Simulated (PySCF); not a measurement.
Induced dipoles and field energies

Compound: C2H5BBrP.
Structure used (PBE0-D3(BJ)/def2-SVP), in Å, numbered top down from 1:
```xyz
10
C2H5BBrP angstrom
C     -1.501    0.196    0.294
C     -0.200   -0.012    0.030
B      0.959    0.485    0.926
P      2.773    0.119    0.493
Br     0.614    1.658    2.414
H     -2.298   -0.200   -0.343
H     -1.812    0.775    1.171
H      0.051   -0.602   -0.860
H      3.318   -0.084    1.790
H      2.646   -1.247    0.111
```

Level: CAM-B3LYP/def2-SVPD (PySCF); nuclei fixed, core orbitals frozen in the response. Permanent dipole (-0.960, -1.287, -0.726) D (1 au = 2.5417 D). Static polarisability (au):

```
x   114.36  -4.82  -1.71
y    -4.82  74.10  14.36
z    -1.71  14.36  81.95
```

Only the terms in μ and α are kept: μ(F) = μ + αF and ΔE = −μ·F − ½ F·αF.

Question: What do fields of 0.411 V/Å (0.008 au) along the six axis directions do?

Answer: 
| field along | induced x (D) | induced y (D) | induced z (D) | total size (D) | −μ·F (kJ/mol) | −½F·αF (kJ/mol) |
| --- | --- | --- | --- | --- | --- | --- |
| +x | 2.325 | -0.098 | -0.035 | 2.088 | +7.933 | -9.608 |
| −x | -2.325 | 0.098 | 0.035 | 3.562 | -7.933 | -9.608 |
| +y | -0.098 | 1.507 | 0.292 | 1.164 | +10.635 | -6.226 |
| −y | 0.098 | -1.507 | -0.292 | 3.096 | -10.635 | -6.226 |
| +z | -0.035 | 0.292 | 1.666 | 1.692 | +5.999 | -6.885 |
| −z | 0.035 | -0.292 | -1.666 | 3.012 | -5.999 | -6.885 |

Question: For the field (0.0000, -0.0016, 0.0056) au, what is the induced dipole, and what angle does it make with the field?

Answer: αF = (-0.005, -0.097, 1.108) D, at 10.9° to the field. The polarisability along this direction, F·αF/F², is 73.77 au, against a mean of 90.14 au.

Question: Which field along μ doubles the dipole in that direction (linear response)?

Answer: The polarisability along the dipole is 91.42 au, so F = 0.6933 au / 91.42 au = 0.0076 au = 0.39 V/Å; higher-order terms are ignored.

Question: What field makes μF equal to kT at 400 K?

Answer: kT = 1.2667 × 10⁻³ Eh, so F = 0.00183 au = 9.4 MV/cm.

Question: Induction energy −ᾱe²/2R⁴ of a unit charge at 18 Å, the molecule taken as a point?

Answer: R = 34.02 bohr, so the energy is −90.1/(2 × 34.02⁴) Eh = -0.0884 kJ/mol. The charge–dipole term at its most favourable orientation, −μe/R², is -1.57 kJ/mol.

One conformer (not necessarily the lowest) at the PBE0-D3(BJ)/def2-SVP geometry, without solvent, vibrations or thermal averaging. The calculation is non-relativistic, for bromine too.

The run behind these numbers computed excited states and ΔSCF ions as well. Hardware: one thread, Arm Neoverse V1, shared host. Cost: 2.5 min of wall time.
